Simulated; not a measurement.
Consider the ligand exchange at a B–C bond: `BC1=CC1F` + `NC(=O)S` → `BNC(=O)S` + `FC1C=C1`.

Computed with an electronic-structure code on PBE0-D4/def2-TZVP structures; ΔE is electronic, products minus reactants. CBS: MP2 limit from def2 TZ/QZ plus the TZ coupled-cluster correction, frozen cores. DFT in def2-TZVPP. B3LYP here is the variant with VWN-RPA as its local correlation; programs differ in this. Each species was taken in one conformer, which may not be the lowest.

(1) Is it downhill or uphill in electronic energy at CCSD(T)/CBS, and by how much? (Estimate.)

(2) What do these levels give: PBE-D4, BLYP-D4, B3LYP-D4, BHLYP-D4, B2PLYP, revPBE, r2SCANh, RPA@PBE/def2-TZVPP, SCS-MP2/def2-TZVPP, CCSD/def2-TZVPP, SCS-MP2/def2-QZVPP, MP2/CBS(def2)? (Estimate.)

Largest T1 diagnostic among the species: 0.016.

## Answers

(1) The calculation gave: Downhill: ΔE = -87.2 kJ/mol.

(2) Computed: PBE-D4 -72.5, BLYP-D4 -75.3, B3LYP-D4 -79.5, BHLYP-D4 -84.8, B2PLYP -83.7, revPBE -69.6, r2SCANh -76.5, RPA@PBE/def2-TZVPP -92.4, SCS-MP2/def2-TZVPP -89.4, CCSD/def2-TZVPP -89.8, SCS-MP2/def2-QZVPP -88.0, MP2/CBS(def2) -85.5 kJ/mol.

At CCSD(T), def2-SVP lies −18.2 kJ/mol from the extrapolated value and def2-TZVPP −2.5 kJ/mol. Leaving LDA and LC-ωPBE aside and taking each functional with its dispersion term where it has one, the values, not all of them listed here, spread over 13.4 kJ/mol, from CAM-B3LYP-D4 to revPBE-D4. LDA lies −4.8 kJ/mol from PBE without D4. From r2SCAN to r2SCAN0 (25 % exact exchange), in def2-TZVPP and without D4, ΔE moves by −4.7 kJ/mol.

Wall times of runs on species here (7 to 9 atoms): revPBE-D4/def2-TZVPP single point (4 runs), 1.4 to 2.2 s each; BHLYP-D4/def2-TZVPP single point (4 runs), 1.8 to 3 s each; B3LYP-D4/def2-TZVPP single point (4 runs), 2.4 to 4.8 s each; PBE0-D4/def2-TZVP vibrational analysis (4 runs), 61 s to 2.3 min each. They ran on 2 threads of various Arm Neoverse and Intel Xeon processors. The hosts were shared, so the times are rough. The program was a development build.
